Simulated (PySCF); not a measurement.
Someone meant to run TPSS/6-31G (PySCF) on C2H8BeGe (SMILES C[CH2][Be][GeH3]), singlet, at a GFN2-xTB geometry (such geometries of metal compounds can be far from the true shape).

Here is a job for PySCF.
```python
from pyscf import gto, scf, dft

mol = gto.Mole()
mol.atom = '''
    Be    0.455341   -0.645835   -0.106269
    C     1.381933   -1.846558   -0.933987
    C     1.411338   -1.579404   -2.455216
    H     1.018098   -2.873737   -0.813051
    H     2.429333   -1.920296   -0.618428
    H     1.858802   -0.612837   -2.678181
    H     0.408500   -1.588065   -2.877637
    H     1.995627   -2.343062   -2.970085
    Ge   -0.716555    0.883074    0.848504
    H    -0.928957    0.807174    2.336416
    H    -0.279209    2.321971    0.779774
    H    -2.153430    1.089585    0.449361
'''
mol.basis = '6-31g'
mol.charge = 0
mol.spin = 0
mol.verbose = 4
mol.build()

mf = dft.RKS(mol)
mf.xc = 'tpss,lyp'
mf.kernel()
```

It wrote (shortened):

```
PySCF version 2.14.0

[INPUT] verbose = 4
[INPUT] num. atoms = 12
[INPUT] num. electrons = 56
[INPUT] charge = 0
[INPUT] spin (= nelec alpha-beta = 2S) = 0
[INPUT] symmetry False subgroup None
[INPUT] Mole.unit = angstrom
[INPUT] Symbol           X                Y                Z      unit          X                Y                Z       unit  Magmom
[INPUT]  1 Be     0.455341000000  -0.645835000000  -0.106269000000 AA    0.860469783286  -1.220451271658  -0.200819305531 Bohr   0.0
[INPUT]  2 C      1.381933000000  -1.846558000000  -0.933987000000 AA    2.611474892499  -3.489488893125  -1.764979633904 Bohr   0.0
[INPUT]  3 C      1.411338000000  -1.579404000000  -2.455216000000 AA    2.667042289191  -2.984641000043  -4.639685816650 Bohr   0.0
[INPUT]  4 H      1.018098000000  -2.873737000000  -0.813051000000 AA    1.923926387967  -5.430575884029  -1.536443715304 Bohr   0.0
[INPUT]  5 H      2.429333000000  -1.920296000000  -0.618428000000 AA    4.590774035368  -3.628833518098  -1.168659547763 Bohr   0.0
[INPUT]  6 H      1.858802000000  -0.612837000000  -2.678181000000 AA    3.512626699794  -1.158094089000  -5.061028602014 Bohr   0.0
[INPUT]  7 H      0.408500000000  -1.588065000000  -2.877637000000 AA    0.771953121885  -3.001007918007  -5.437945815915 Bohr   0.0
[INPUT]  8 H      1.995627000000  -2.343062000000  -2.970085000000 AA    3.771188476787  -4.427745472876  -5.612647216679 Bohr   0.0
[INPUT]  9 Ge    -0.716555000000   0.883074000000   0.848504000000 AA   -1.354092703188   1.668768007724   1.603440175598 Bohr   0.0
[INPUT] 10 H     -0.928957000000   0.807174000000   2.336416000000 AA   -1.755474311498   1.525337794870   4.415186353052 Bohr   0.0
[INPUT] 11 H     -0.279209000000   2.321971000000   0.779774000000 AA   -0.527628541514   4.387889259182   1.473559299057 Bohr   0.0
[INPUT] 12 H     -2.153430000000   1.089585000000   0.449361000000 AA   -4.069392928422   2.059017239434   0.849169221061 Bohr   0.0

nuclear repulsion = 191.581526676386
number of shells = 42
number of NR pGTOs = 188
number of NR cGTOs = 70
basis = 6-31g
ecp = {}

******** <class 'pyscf.dft.rks.RKS'> ********
method = RKS
initial guess = minao
damping factor = 0
level_shift factor = 0
DIIS = <class 'pyscf.scf.diis.CDIIS'>
diis_start_cycle = 1
diis_space = 8
diis_damp = 0
SCF conv_tol = 1e-09
SCF conv_tol_grad = None
SCF max_cycles = 50
direct_scf = True
direct_scf_tol = 1e-13
XC library pyscf.dft.libxc version 7.1.2
    S. Lehtola, C. Steigemann, M. J. T. Oliveira, and M. A. L. Marques,  SoftwareX 7, 1–5 (2018)
XC functionals = tpss,lyp
    J. Tao, J. P. Perdew, V. N. Staroverov, and G. E. Scuseria,  Phys. Rev. Lett. 91, 146401 (2003)
    J. P. Perdew, J. Tao, V. N. Staroverov, and G. E. Scuseria,  J. Chem. Phys. 120, 6898 (2004)
    C. Lee, W. Yang, and R. G. Parr,  Phys. Rev. B 37, 785 (1988)
    B. Miehlich, A. Savin, H. Stoll, and H. Preuss,  Chem. Phys. Lett. 157, 200 (1989)
radial grids:
    Treutler-Ahlrichs [JCP 102, 346 (1995); DOI:10.1063/1.469408] (M4) radial grids

becke partition: Becke, JCP 88, 2547 (1988); DOI:10.1063/1.454033
pruning grids: <function nwchem_prune>
grids dens level: 3
symmetrized grids: False
atomic radii adjust function: <function treutler_atomic_radii_adjust>
small_rho_cutoff = 0
Set gradient conv threshold to 3.16228e-05
Initial guess from minao.
tot grids = 141064
init E= -2171.69294744821
  HOMO = -0.307467909829183  LUMO = -0.0913025950608062  gap/eV = 5.88216
cycle= 1 E= -2172.27192318293  delta_E= -0.579  |g|= 0.527  |ddm|= 2.98
  HOMO = -0.153286720491994  LUMO = -0.0457945727791307  gap/eV = 2.92501
cycle= 2 E= -2172.14910136142  delta_E= 0.123  |g|= 0.816  |ddm|=  1.5
  HOMO = -0.238872940746881  LUMO = -0.050119522483627  gap/eV = 5.13624
cycle= 3 E= -2172.35115207938  delta_E= -0.202  |g|= 0.0393  |ddm|= 0.997
  HOMO = -0.23737805863311  LUMO = -0.0526124709491666  gap/eV = 5.02773
cycle= 4 E= -2172.35184522513  delta_E= -0.000693  |g|= 0.0105  |ddm|= 0.104
  HOMO = -0.238067405026911  LUMO = -0.0530663617381145  gap/eV = 5.03413
cycle= 5 E= -2172.35189532474  delta_E= -5.01e-05  |g|= 0.00515  |ddm|= 0.0302
  HOMO = -0.237710935550841  LUMO = -0.0527145214389124  gap/eV = 5.03401
cycle= 6 E= -2172.3519007792  delta_E= -5.45e-06  |g|= 0.000781  |ddm|= 0.00554
  HOMO = -0.237696715594776  LUMO = -0.0526515633605541  gap/eV = 5.03534
cycle= 7 E= -2172.35190095142  delta_E= -1.72e-07  |g|= 0.000308  |ddm|= 0.0014
  HOMO = -0.237699874320538  LUMO = -0.0526608498759212  gap/eV = 5.03517
cycle= 8 E= -2172.3519009756  delta_E= -2.42e-08  |g|= 4.43e-05  |ddm|= 0.000322
  HOMO = -0.237707572255116  LUMO = -0.0526663513019101  gap/eV = 5.03523
cycle= 9 E= -2172.35190097613  delta_E= -5.32e-10  |g|= 8.11e-06  |ddm|= 7.37e-05
  HOMO = -0.23770626918476  LUMO = -0.0526643162701314  gap/eV = 5.03525
Extra cycle  E= -2172.35190097613  delta_E= 1.82e-12  |g|= 8.67e-06  |ddm|= 2.73e-05
converged SCF energy = -2172.35190097613
```

Task: Diagnose this run.

Result: The correlation part of another functional was typed. The run ends without an error, but with the wrong result: -2172.35190 Eh against -2172.36507 Eh for the correct input (8.26 kcal/mol). Signs: functional in use tpss,lyp in place of tpss. Mend: 'tpss'.
```diff
 mf = dft.RKS(mol)
-mf.xc = 'tpss,lyp'
+mf.xc = 'tpss'
 mf.kernel()
```
